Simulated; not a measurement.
Compare A (`Cc1ccnc(C)c1`) with its isomer B (`NCc1ccccc1`).

Computed with an electronic-structure code on PBE0-D4/def2-TZVP structures; ΔE is electronic, products minus reactants. CBS: MP2 limit from def2 TZ/QZ plus the TZ coupled-cluster correction, frozen cores. Functionals use def2-TZVPP. B3LYP here is the variant with VWN-RPA as its local correlation; programs differ in this. Each species was taken in one conformer, which may not be the lowest.

(1) Which is lower in electronic energy at CCSD(T)/CBS, and by how much? (Best estimate.)

(2) Give E(B) − E(A) in kJ/mol with CCSD(T)/def2-TZVPP, HF/def2-TZVPP, r2SCAN-D4, CCSD/def2-TZVPP, B3LYP-D4, BLYP-D4, MP2/def2-TZVPP. (Estimate.)

Largest T1 diagnostic: 0.012.

Results:

(1) The program gave: A, by 16.9 kJ/mol.

(2) The program gave: CCSD(T)/def2-TZVPP 20.9, HF/def2-TZVPP 25.1, r2SCAN-D4 25.4, CCSD/def2-TZVPP 19.5, B3LYP-D4 22.9, BLYP-D4 24.6, MP2/def2-TZVPP 18.0. None reverses the order clearly.

From BLYP to BHLYP (50 % exact exchange), in def2-TZVPP and without D4, E(B) − E(A) moves by −3.6 kJ/mol. Leaving LDA and LC-ωPBE aside and taking each functional with its dispersion term where it has one, the values, not all of them listed here, spread over 6.1 kJ/mol, from ωB97M-V to B97M-V.

Wall-clock times of runs on species here (17 atoms): PBE0-D4/def2-TZVPP single point (2 runs), 4.2 to 9.5 s each; PBE0-D4/def2-TZVP relaxation (2 runs), 33 s to 2 min each. They ran on one NVIDIA H100 GPU, with 2 threads of AMD EPYC 7R13. The hosts and some GPUs were shared with other jobs. The program was a development build.
